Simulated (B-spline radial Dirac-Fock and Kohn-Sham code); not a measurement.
Magnetic form factor of the 5d shell of Bk²¹⁺

System: Bk²¹⁺, [Xe] 4f14 5d8.

These are calculated numbers from a radial B-spline solver; the model is configuration-average Dirac-Fock orbitals. ⟨j_K⟩ is the integral of the 5d radial density with the spherical Bessel function j_K(4πsr), s = sin θ/λ.

```
s (Å⁻¹)     ⟨j0⟩     ⟨j2⟩    ⟨j4⟩
      0   1.0000   0.0000  0.0000
   0.05   0.9893   0.0043  0.0000
    0.1   0.9576   0.0168  0.0001
   0.15   0.9068   0.0366  0.0005
    0.2   0.8394   0.0622  0.0015
   0.25   0.7589   0.0917  0.0034
    0.3   0.6692   0.1230  0.0067
   0.35   0.5745   0.1538  0.0115
    0.4   0.4788   0.1822  0.0182
   0.45   0.3858   0.2065  0.0267
    0.5   0.2987   0.2253  0.0368
    0.6   0.1514   0.2434  0.0610
    0.7   0.0480   0.2351  0.0869
    0.8  -0.0111   0.2053  0.1101
    0.9  -0.0335   0.1623  0.1266
      1  -0.0303   0.1151  0.1340
    1.1  -0.0131   0.0713  0.1319
    1.2   0.0087   0.0357  0.1213
    1.4   0.0430  -0.0044  0.0847
    1.6   0.0524  -0.0101  0.0447
```

Radial moments of the shell: ⟨r²⟩ = 0.5856, ⟨r⁴⟩ = 0.4825, ⟨r⁶⟩ = 0.5165 in powers of bohr.
